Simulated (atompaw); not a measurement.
Building the PAW (atompaw) potential for polonium (Po) (PBE, scalar-relativistic).

atompaw 4.2.0.5 input, output lines left out:

```
Po 84
GGA-PBE scalarrelativistic loggrid 2001 logderivrange -4 5 226
6 6 5 4 0 0
6 1 4
0 0 0
c
c
c
c
c
v
c
c
c
c
v
c
c
v
c
2
2.70 2.15 2.35 2.55
y
-0.85
n
y
0.15
n
y
1.75
n
custom polynom vanderbiltortho gaussian
bessel
2.70
2.70
2.70
2.70
2.70
1.90
```

**Question.** Does the generator finish with these settings?

**Answer.** Yes, a potential is produced.

**Question.** Estimate the cutoffs (Ry, on a coarse ladder) from which the occupation-weighted sum of valence levels, in a spherical-Bessel basis at the reference potential, stays within 10 and 1 mRy of its value at 400 Ry.

**Answer.** 18 Ry and 30 Ry.

**Question.** What does a ghost test show?

**Answer.** No extra level below or beside the all-electron valence levels (s, p, d, f tested).

**Question.** Is the overlap operator S = 1 + Σ q|β⟩⟨β| positive definite (Bessel basis up to 400 Ry)?

**Answer.** Yes: its lowest eigenvalue is 0.28 (s channel).

**Question.** Which valence shell sets the plane-wave cutoff?

**Answer.** 5d: its level needs 18 Ry to come within 1 mRy, against 6 Ry for 6s.

Run time: the atompaw run behind this took 6.7 s on one thread (processor not recorded).
